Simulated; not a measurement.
V+, configuration [Ar] 3d4.

All-electron calculation, scalar-relativistic Kohn-Sham, LDA (Slater exchange, Perdew-Wang correlation), spin-unpolarised, spherical densities, finite nucleus; Fermi nuclear charge, rms radius 3.6002 fm. Program: a radial shooting solver on a logarithmic mesh with Libxc functionals.

Energy parts (hartree):
total: -946.78859
kinetic: 955.03830
electron-nucleus: -2253.01645
Hartree: 394.34316
exchange-correlation: -43.15359

Orbitals (lengths in bohr, moments of r in powers of bohr; r(max) is where P^2 peaks):
orbital  occ.  eigenvalue (hartree)   <1/r>      <r>   r(max)       <r^4>
1s          2             -196.7664   22.80  0.06657  0.04358  0.00009130
2s          2             -22.17428   4.787   0.3090   0.2561     0.02240
2p          6             -18.56662   4.697   0.2744   0.2080     0.01770
3s          2              -2.67786   1.476   0.9572   0.8219       1.845
3p          6              -1.73362   1.338    1.031   0.8479       2.833
3d          4              -0.34025  0.9083    1.547   0.9154       29.60
4s          0              -0.35700  0.4117    3.155    2.685       205.5
4p          0              -0.21779  0.3229    3.980    3.347       540.5
4d          0              -0.07532  0.1810    7.608    6.393        7656

The highest occupied level is 3d at -9.259 eV. The configuration is held as typed, so some empty levels lie below it. For comparison, the ionisation energy in NIST's Atomic Spectra Database is 14.63 eV (measured). In exact Kohn-Sham theory the highest level is minus the ionisation energy, but local and semilocal functionals leave it too shallow, through self-interaction and a potential that decays too fast; potentials with the right tail come closer. Summed over all electrons, <r^2> = 23.44 bohr^2, which gives a Langevin (diamagnetic) susceptibility term of -18.6 x 10^-6 cm^3/mol. The electron density at the nucleus is 9877 e/bohr^3 (large components only). The density falls to 0.001 e/bohr^3 at r = 3.68 bohr.

Beside tabulated values, note that spin-unpolarised runs miss the spin-polarisation part of the exchange energy of open shells.

Time and hardware: the run behind this took 0.11 s on one thread (processor not recorded).
